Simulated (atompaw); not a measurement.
## Pseudopotential generation for O (Z = 8): PAW (atompaw), LDA (PW92), scalar-relativistic.

* Element: oxygen
* Generator: atompaw 4.2.0.5
* Type: PAW
* Functional: LDA (PW92)
* Relativity: scalar-relativistic
* Frozen core: [He]
* Valence charge: 6
* Reference configuration: 2s2 2p4
* Partial waves: 2s (bound): rc 0.70 bohr; 2s channel at 1.05 Ry: rc 1.65 bohr; 2p (bound): rc 1.65 bohr; 2p channel at 0.5 Ry: rc 1.65 bohr; 3d channel at 0.15 Ry: rc 1.65 bohr; 3d channel at 2 Ry: rc 1.55 bohr
* Local potential: troulliermartins scheme with l = 3 at 0 Ry, radius 1.50 bohr
* Core correction: smooth core density matched at 1.40 bohr
* Augmentation charge: besselshape compensation charge, radius 1.55 bohr; PAW radius 1.65 bohr; waves and projectors: modrrkj vanderbiltortho

Problem. Is a potential produced?

Solution. No. atompaw 4.2.0.5 stopped with "atompaw: The overlap operator has at least one negative eigenvalue!": the overlap operator built from these waves and projectors is not positive definite.

Timing: the atompaw run behind this lasted 1.8 s of wall time on one thread (processor not recorded).
